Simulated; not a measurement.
Species: Tl V. Configuration: [Xe] 4f14 5d8 6s1 (not the ground configuration). Method: Dirac Kohn-Sham, PBE, spin-unpolarised, spherical densities, finite nucleus; open shells fill j = l - 1/2 first; Fermi nuclear charge, rms radius 5.4759 fm; computed with a radial shooting solver on a logarithmic mesh with Libxc functionals.

Spin-orbit splittings of the eigenvalues, e(l+1/2) - e(l-1/2), with zeta = 2 splitting/(2l+1) and mean radii in bohr:

shell  occ.  splitting (eV)  zeta (eV)  <r> j=l-1/2  <r> j=l+1/2
2p        6            2065       1377      0.05589      0.06468
3p        6           459.2      306.1       0.1674       0.1835
3d       10           98.08      39.23       0.1595       0.1644
4p        6           111.7      74.44       0.3931       0.4274
4d       10           20.84      8.335       0.4333       0.4443
4f       14           4.607      1.316       0.4639       0.4703
5p        6           20.69      13.79       0.9333        1.021
5d        8           2.559      1.023        1.257        1.294
5f        0         0.08160    0.02331        2.806        2.828
6p        0           3.225      2.150        2.305        2.491
6d        0          0.3980     0.1592        3.276        3.333

Run time: the run behind this took 0.17 s of wall time on one thread (processor not recorded).
